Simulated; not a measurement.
All-electron atom: At II in [Hg] 6p4. All-electron calculation, Dirac Kohn-Sham, PBE, spin-unpolarised, spherical densities, finite nucleus; open shells fill j = l - 1/2 first; Fermi nuclear charge, rms radius 5.5391 fm. Program: a radial shooting solver on a logarithmic mesh with Libxc functionals.

Normalised radial functions P(r) = r R(r) (large component), r in bohr:

r,5d3/2,5d5/2
0.002314,0.0002,0.0001
0.002694,0.0004,0.0001
0.003137,0.0005,0.0002
0.003652,0.0007,0.0003
0.004251,0.0010,0.0005
0.004949,0.0015,0.0008
0.005761,0.0021,0.0013
0.006654,0.0030,0.0019
0.007746,0.0044,0.0028
0.009018,0.0063,0.0043
0.0105,0.0091,0.0064
0.01222,0.0130,0.0095
0.01423,0.0186,0.0141
0.01656,0.0265,0.0207
0.01928,0.0374,0.0300
0.02245,0.0522,0.0430
0.02613,0.0722,0.0607
0.03042,0.0983,0.0843
0.03542,0.1315,0.1149
0.04123,0.1722,0.1532
0.048,0.2197,0.1988
0.05588,0.2718,0.2499
0.06505,0.3236,0.3024
0.07573,0.3672,0.3490
0.08816,0.3919,0.3796
0.1026,0.3846,0.3812
0.1195,0.3324,0.3406
0.1391,0.2269,0.2479
0.1619,0.0690,0.1019
0.1885,-0.1263,-0.0854
0.2195,-0.3278,-0.2857
0.2555,-0.4916,-0.4572
0.2974,-0.5703,-0.5528
0.3463,-0.5274,-0.5336
0.4031,-0.3513,-0.3834
0.4693,-0.0629,-0.1171
0.5463,0.2879,0.2204
0.636,0.6337,0.5652
0.7404,0.9081,0.8508
0.8551,1.0583,1.0201
0.9954,1.0845,1.0704
1.159,0.9912,0.9994
1.349,0.8184,0.8428
1.571,0.6142,0.6467
1.828,0.4194,0.4523
2.129,0.2596,0.2875
2.478,0.1444,0.1648
2.885,0.0713,0.0842
3.358,0.0307,0.0378
3.91,0.0114,0.0146
4.551,0.0035,0.0048
5.299,0.0009,0.0013
6.168,0.0002,0.0003
7.181,0.0000,0.0000
8.36,0.0000,0.0000

5d3/2: eigenvalue -50.164 eV, 2 radial nodes at r = 0.171, 0.483 bohr, <r> = 1.10 bohr, 90 % of the charge inside 1.64 bohr. 5d5/2: eigenvalue -46.247 eV, 2 radial nodes at r = 0.176, 0.496 bohr, <r> = 1.14 bohr, 90 % of the charge inside 1.69 bohr.

The run behind this took 0.22 s of wall time on one thread (processor not recorded).
